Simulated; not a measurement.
Reactions of Br$_{2}$HInS (`[SH][In]([Br])[Br]`).

Calculated with an electronic-structure code (gas phase, PBE0-D4/def2-TZVP geometries, no zero-point term in ΔE). CCSD(T)/CBS adds triple-zeta CCSD(T) − MP2 to the extrapolated MP2 energy (def2 sets, frozen cores). This one scheme is used for every species. DFT in def2-TZVPP. B3LYP here is the variant with VWN-RPA as its local correlation; programs differ in this. Elements past krypton have def2 core potentials. For Br, In, Zr outer-core shells are correlated without core-valence functions, which leaves a few kJ/mol of doubt a bond. Scalar relativity is left out up to krypton. Each species was taken in one conformer, which may not be the lowest.

```tsv
reaction	r2SCAN-D4 (kcal/mol)	B2PLYP (kcal/mol)	B3LYP-D4 (kcal/mol)	HF/CBS(def2) (kcal/mol)
`[SH][In]([Br])[Br]` + `CCSC` → `[Br][InH][Br]` + `CSC(C)S`	32.2	33.2	32.2	35.4
`[SH][In]([Br])[Br]` + `COB(O)O[SiH3]` → `[OH][In]([Br])[Br]` + `COB(S)O[SiH3]`	28.7	28.6	28.7	33.7
`[SH][In]([Br])[Br]` + `[OH][Zr]([OH])([OH])[Br]` → `[Br][In]([Br])[Br]` + `[OH][Zr]([OH])([OH])[SH]`	9.5	9.5	9.0	9.1
`[SH][In]([Br])[Br]` + `FB(S)Cl` → `[Cl][In]([Br])[Br]` + `FB(S)S`	0.9	1.0	0.8	-0.9
`[SH][In]([Br])[Br]` + `O[Si]O` → `[OH][In]([SH])[Br]` + `O[Si]Br`	25.6	26.1	25.9	31.6
`[SH][In]([Br])[Br]` + `CSS` → `S[S][In]([Br])[Br]` + CH₃SH	5.6	5.5	4.6	6.4
`[SH][In]([Br])[Br]` + `[CH3][Al]([SH])[Cl]` → `[SH][In]([SH])[Br]` + `[CH3][Al]([Cl])[Br]`	-1.2	-1.4	-1.0	-0.4
```

Task: Give the CCSD(T)/CBS values in the same order. (Estimate.)

Result: The calculation gave: 32.4, 28.2, 9.2, 0.9, 26.3, 5.4, -1.6 kcal/mol.

Largest T1 diagnostic: 0.017, for `[OH][Zr]([OH])([OH])[SH]`.

Wall times of runs on species here (4 to 13 atoms): PBE0-D4/def2-TZVPP single point (22 runs), 0.35 to 11 s each on 2 to 4 threads, plus one NVIDIA H100 GPU for 2 of the runs; PBE0-D4/def2-TZVP vibrational analysis (18 runs), 7.5 s to 3.4 min each on 2 to 4 threads, plus one NVIDIA H100 GPU for one of the runs. They ran on various AMD EPYC, Arm Neoverse and Intel Xeon processors (where recorded). Some hosts and some GPUs were shared with other jobs. The program was a development build.
